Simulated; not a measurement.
`O[SiH](F)[NH][GeH3]` and `O[SiH](F)[SiH2]Cl` differ in one atom or group.

PBE0-D4/def2-TZVP geometries, multiplicity 1. Each molecule was computed in one conformer, which needn't be the lowest.

Scalar relativity is left out up to krypton.

| property | `O[SiH](F)[NH][GeH3]` |
| --- | --- |
| HOMO–LUMO gap (B3LYP/def2-TZVPP) / eV | 7.40 |
| HOMO–LUMO gap (ωB97M-V/def2-TZVPP) / eV | 11.83 |
| zero-point energy (PBE0-D4/def2-TZVP) / kJ/mol | 173.5 |
| HOMO–LUMO gap (PBE/def2-TZVPP) / eV | 5.70 |
| LUMO energy (ωB97M-V/def2-TZVPP) / eV | 1.78 |
| HOMO energy (B3LYP/def2-TZVPP) / eV | -7.50 |

Give the same properties after the change, and the shifts. (Best estimate.)

The program gave:
| property | `O[SiH](F)[SiH2]Cl` | shift |
| --- | --- | --- |
| HOMO–LUMO gap (B3LYP/def2-TZVPP) / eV | 6.80 | -0.60 |
| HOMO–LUMO gap (ωB97M-V/def2-TZVPP) / eV | 11.03 | -0.80 |
| zero-point energy (PBE0-D4/def2-TZVP) / kJ/mol | 119.5 | -54.0 |
| HOMO–LUMO gap (PBE/def2-TZVPP) / eV | 5.08 | -0.62 |
| LUMO energy (ωB97M-V/def2-TZVPP) / eV | 0.75 | -1.03 |
| HOMO energy (B3LYP/def2-TZVPP) / eV | -8.03 | -0.53 |

With PBE0 the HOMO falls by 0.48 eV and the LUMO falls by 1.23 eV, so the gap narrows by about 0.75 eV. PBE moves the HOMO by -0.61 eV and ωB97M-V by -0.22 eV. The zero-point energy changes by -54.0 kJ/mol with -6 modes.

B3LYP here is the variant with VWN-RPA as its local correlation; programs differ in this.

Wall times of runs on species here (9 to 11 atoms): PBE0-D4/def2-TZVPP single point (2 runs), 2.5 to 6 s each on 2 to 4 threads; PBE0-D4/def2-TZVP vibrational analysis (2 runs), 95 s to 2 min each on 2 to 4 threads, plus one NVIDIA H100 GPU for one of the runs. The processor was AMD EPYC 7R13 (where recorded). Some hosts and some GPUs were shared with other jobs. The program was a development build.
